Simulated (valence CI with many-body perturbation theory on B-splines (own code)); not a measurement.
**Es86+: calculated level list**

Computed by valence CI with perturbative core correlation (CI+MBPT): three valence electrons over a frozen Dirac-Fock core [Ne], radial functions for each j: 11 s, 11 p, 9 d, 7 f, 5 g, 2 h, 1 i, with the one-electron correlation potential Σ1 (screened to all orders), the two-electron term Σ2, the three-electron term Σ3, Breit, model QED; selected single and double excitations, second order for the rest (own B-spline code, finite nucleus).

No measured spectrum was set against this ion. As an estimate, large intervals hold to a few tenths of a per cent, small ones and those within an open d or f shell to about a per cent.

Levels 46 to 70 of 70, with energies above the lowest level, (3s^2 3p1/2) J=1/2. "Leading %" is the weight of the configuration and term that name the level; weights of strongly mixed levels are sums over their largest components and can fall short. In the jj column 3d3/2^4 stands for four electrons in 3d with j = 3/2. Lifetimes count E1, E2, E3, M1 and M2 decay at the calculated energies, and are blank where another channel may lead or the interval is too uncertain; long ones can be off by a factor of two.

```csv
No.,Configuration,Term,J,E (× 10³ cm⁻¹),Leading %,Lifetime,g,Leading jj
46,3s3p3d,²F°,7/2,32230,70,23.2 fs,1.182,3s 3p3/2 3d5/2 (100 %)
47,3s3p3d,²P°,1/2,32310,82,333 fs,0.745,3s 3p3/2 3d5/2 (98 %)
48,3s3d²,⁴F,5/2,32316,26,11.0 fs,1.055,3s 3d3/2^2 (61 %)
49,3s3p3d,²P°,3/2,32449,72,22.3 fs,1.286,3s 3p3/2 3d5/2 (100 %)
50,3s3p3d,²D°,5/2,32469,61,23.3 fs,1.108,3s 3p3/2 3d5/2 (98 %)
51,3s3d²,⁴P,1/2,32523,39,11.3 fs,2.014,3s 3d3/2^2 (73 %)
52,3p3d²,⁴G°,5/2,33920,50,124 fs,0.734,3p1/2 3d3/2^2 (100 %)
53,3p²3d,⁴D,7/2,34095,48,39.8 fs,1.282,3p1/2 3p3/2 3d5/2 (94 %)
54,3p²3d,²G,9/2,34144,55,99.6 fs,1.154,3p1/2 3p3/2 3d5/2 (83 %)
55,3p²3d,²P,3/2,34224,50,48.1 fs,1.304,3p1/2 3p3/2 3d5/2 (91 %)
56,3p²3d,²D,5/2,34250,38,72.7 fs,1.107,3p1/2 3p3/2 3d5/2 (82 %)
57,3s3d²,⁴F,7/2,34339,34,72.1 fs,1.157,3p1/2 3p3/2 3d5/2 (53 %)
58,3p²3d,⁴P,5/2,34417,44,36.1 fs,1.259,3p1/2 3p3/2 3d5/2 (91 %)
59,3p3d²,²P°,1/2,34455,50,36.6 fs,0.627,3p1/2 3d3/2^2 (100 %)
60,3p3d²,²D°,3/2,34466,43,18.8 fs,0.786,3p1/2 3d3/2^2 (100 %)
61,3p²3d,²P,1/2,34513,37,134 fs,1.239,3p1/2 3p3/2 3d5/2 (73 %)
62,3s3d²,⁴F,5/2,34531,56,32.1 fs,1.117,3s 3d3/2 3d5/2 (96 %)
63,3p²3d,²D,3/2,34581,44,39.1 fs,0.983,3p1/2 3p3/2 3d5/2 (83 %)
64,3s3d²,⁴F,7/2,34612,43,27.7 fs,1.100,3s 3d3/2 3d5/2 (65 %)
65,3s3d²,⁴P,3/2,34614,78,36.1 fs,1.474,3s 3d3/2 3d5/2 (98 %)
66,3s3d²,²G,9/2,34769,60,20.9 fs,1.149,3s 3d3/2 3d5/2 (82 %)
67,3s3d²,²G,7/2,34848,57,22.5 fs,0.986,3s 3d3/2 3d5/2 (82 %)
68,3s3d²,²F,5/2,34853,41,18.4 fs,1.127,3s 3d3/2 3d5/2 (76 %)
69,3s3d²,²P,3/2,34945,35,18.3 fs,1.081,3s 3d3/2 3d5/2 (74 %)
70,3s3d²,²P,1/2,35046,47,17.0 fs,1.249,3s 3d3/2 3d5/2 (72 %)
```

The run behind this took 95 s of wall time on one thread of AMD EPYC 7B13 (Zen 3). The host was shared with other jobs.
